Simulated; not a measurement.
Reactions of CH$_{7}$ClSi$_{2}$, SMILES `[SiH3]C[SiH2]Cl`.

Program: an electronic-structure code. Geometries: PBE0-D4/def2-TZVP. ΔE: electronic, gas phase. CCSD(T)/CBS is the MP2 limit (def2-TZVPP, def2-QZVPP) plus CCSD(T) − MP2 in def2-TZVPP, frozen cores. This one scheme is used for every species. DFT in def2-TZVPP. B3LYP here is the variant with VWN-RPA as its local correlation; programs differ in this. Scalar relativity is left out up to krypton. One conformer a species, not always the lowest.

| reaction | CCSD(T)/CBS(def2) (eV) |
| --- | --- |
| `[SiH3]C[SiH2]Cl` + `[OH][AlH2]` → `[AlH2][O]C[SiH3]` + `[SiH3]Cl` | 1.37 |
| `[SiH3]C[SiH2]Cl` + `[CH3][AlH][S][SiH3]` → `[SiH3][CH2][AlH][S][SiH3]` + `C[SiH2]Cl` | ? |
| `[SiH3]C[SiH2]Cl` + `[NH2][Zn][OH]` → `[NH2][Zn][O][SiH3]` + `C[SiH2]Cl` | -1.10 |
| `[SiH3]C[SiH2]Cl` + `O=C[SiH](O)Cl` → `O=C[SiH](Cl)O[SiH3]` + `C[SiH2]Cl` | ? |
| `[SiH3]C[SiH2]Cl` + `C=CN[SiH3]` → `C=CN([SiH3])[SiH2]Cl` + `C[SiH3]` | -0.48 |
| `[SiH3]C[SiH2]Cl` + silanol → `[SiH3]OC[SiH2]Cl` + SiH₄ | 1.21 |

Fill in the missing values. (Best estimate.)

Computed: `[SiH3]C[SiH2]Cl` + `[CH3][AlH][S][SiH3]` → `[SiH3][CH2][AlH][S][SiH3]` + `C[SiH2]Cl`: -0.08 eV; `[SiH3]C[SiH2]Cl` + `O=C[SiH](O)Cl` → `O=C[SiH](Cl)O[SiH3]` + `C[SiH2]Cl`: -1.04 eV.

Largest T1 diagnostic: 0.017, for `[NH2][Zn][OH]`.

Wall times of runs on species here: PBE0-D4/def2-TZVP vibrational analysis (14 runs), 9 s to 5.4 min each. They ran on 2 to 4 threads of various AMD EPYC, Arm Neoverse and Intel Xeon processors (where recorded), plus one NVIDIA H100 GPU for one of the runs. Some shared hosts and GPUs; development build.
